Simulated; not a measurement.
All-electron atom: Fl in [Rn] 5f14 6d10 7s2 7p1 7d1 (a chosen configuration; the ground configuration is not known).

Calculated with a radial shooting solver on a logarithmic mesh with Libxc functionals: scalar-relativistic Kohn-Sham, PBE, spin-unpolarised, spherical densities, point nucleus.

Energy parts (eV):
part                       energy
total                 -1345214.34
kinetic                1856600.35
electron-nucleus      -3655991.92
Hartree                 473479.78
exchange-correlation    -19302.56

Orbitals (lengths in bohr, moments of r in powers of bohr):
| orbital | occ. | eigenvalue (eV) | <1/r> |
|---|---|---|---|
| 1s | 2 | -203921.0 | 203.6 |
| 2s | 2 | -41931.04 | 47.74 |
| 2p | 6 | -30725.19 | 32.16 |
| 3s | 2 | -11281.87 | 16.76 |
| 3p | 6 | -8308.930 | 12.60 |
| 3d | 10 | -6641.272 | 11.29 |
| 4s | 2 | -3256.201 | 7.270 |
| 4p | 6 | -2298.757 | 5.740 |
| 4d | 10 | -1664.855 | 5.121 |
| 4f | 14 | -1085.348 | 4.754 |
| 5s | 2 | -864.9276 | 3.437 |
| 5p | 6 | -546.0587 | 2.749 |
| 5d | 10 | -313.6573 | 2.351 |
| 5f | 14 | -102.1454 | 1.924 |
| 6s | 2 | -168.7988 | 1.577 |
| 6p | 6 | -81.3136 | 1.195 |
| 6d | 10 | -20.9757 | 0.8407 |
| 7s | 2 | -19.4898 | 0.6060 |
| 7p | 1 | -5.9725 | 0.3803 |
| 7d | 1 | -0.7109 | 0.1293 |

The highest occupied level is 7d at -0.711 eV. The density falls to 0.001 e/bohr^3 at r = 4.46 bohr.

The calculation behind this took 0.24 s of wall time on one thread (processor not recorded).
